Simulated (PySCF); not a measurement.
Problem. Write a Z-matrix for `C=C[SiH2]S[SiH2]Cl` as optimised with GFN2-xTB.

Solution. 
Z-matrix in Å and degrees, rows numbered from 1:
```
C 
C   1  1.3246
Si  2  1.8747  1  125.02
S   3  2.1678  2  106.14  1     4.21
Si  4  2.1352  3  104.63  2  -173.90
Cl  5  2.0132  4  111.87  3    60.36
H   1  1.0778  2  121.13  3    -0.51
H   1  1.0792  2  122.53  3   179.70
H   2  1.0832  1  119.01  3  -179.62
H   3  1.4627  2  112.36  1   120.66
H   3  1.4607  2  112.27  1  -113.62
H   5  1.4490  4  103.17  3   178.85
H   5  1.4543  4  109.29  3   -59.10
```

S4 (sulfur bonded to 2 Si) is bent (angle 104.6°). The 2 S–Si bonds span 2.135 Å (S4–Si5, drawn single) to 2.168 Å (Si3–S4, drawn single), a spread of 0.033 Å. Si5 (chlorine-bound silicon) is distorted tetrahedral (angles from 103.2° to 114.4°). Si3 (SiH2 silicon) is tetrahedral (angles from 106.1° to 112.4°).

Computed geometry: GFN2-xTB, gas phase.

Point group: C1 (no symmetry element, even within 0.4 Å). Stationary, but not proved a minimum. One conformer, not necessarily the lowest (C1–C2–Si3–S4 4°, C2–Si3–S4–Si5 -174°, Si3–S4–Si5–Cl6 60°).

Run time: the TDDFT wB97X-D/def2-SVPD run behind this (13 atoms in its input) took 16 s on one thread (processor not recorded).
